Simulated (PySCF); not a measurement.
# AsH3S2

The system: AsH3S2, a small molecule; neutral, singlet. The structure, one conformer, was relaxed in the gas phase by PBE0-D3(BJ)/def2-SVP. No frequency run checks that it is a minimum.

SMILES: S[AsH]S

```xyz
6

S     1.389   -1.266    0.070
As   -0.696   -0.426    0.246
S    -0.641    1.511   -0.908
H     1.726   -0.915    1.330
H    -1.144   -1.189   -0.992
H    -0.605    2.271    0.209
```
Atoms count from 1 in this order.

Shieldings: GIAO PBE0/pcSseg-2. Shifts are against computed references at the same level: H TMS (σ 31.24 ppm). Core levels by delta-SCF with SCAN, pcX-2 on the ionised atom and pcseg-1 elsewhere, spin-free X2C (2p3/2 is the spin-free 2p value less a third of a first-order spin-orbit splitting); from the vacuum level, for chosen atoms.

(1) Give the shieldings and core levels atom by atom.

(2) By CAM-B3LYP/def2-SVPD (TDDFT singlets, Tamm-Dancoff triplets, ionisation by delta-SCF), where does absorption start, and what does vertical ionisation take?

Answers

(1) 
```tsv
atoms	bonded to	σ (ppm)	δ (ppm)	core level (eV)
S1 S3	1 As + 1 H	558.2	-	2p3/2 169.27
As2	2 S + 1 H	1234.9	-	-
H4 H6	1 S	29.42	1.83	-
H5	1 As	25.40	5.85	-
```

Values are those of this one static structure; atoms that internal rotation interchanges would show their mean in an NMR spectrum.

(2) The lowest singlet lies at 4.91 eV (f 0.009), the strongest of the first 6 at 6.10 eV (f 0.290), the lowest triplet at 4.20 eV; vertical ionisation takes 9.45 eV.

Shieldings and excitations lack spin-orbit coupling, which matters at and next to atoms heavier than Zn.

Time and hardware: 3 timed runs behind this (inputs of 6 atoms) needed 6.7 to 48 s of wall time each, on one thread of Arm Neoverse N1. Of these: PBE0/pcSseg-2 NMR shielding, 29 s; TDDFT CAM-B3LYP/def2-SVPD, 48 s. This isn't a like-for-like benchmark. The hosts were shared with other jobs, which can slow a run.
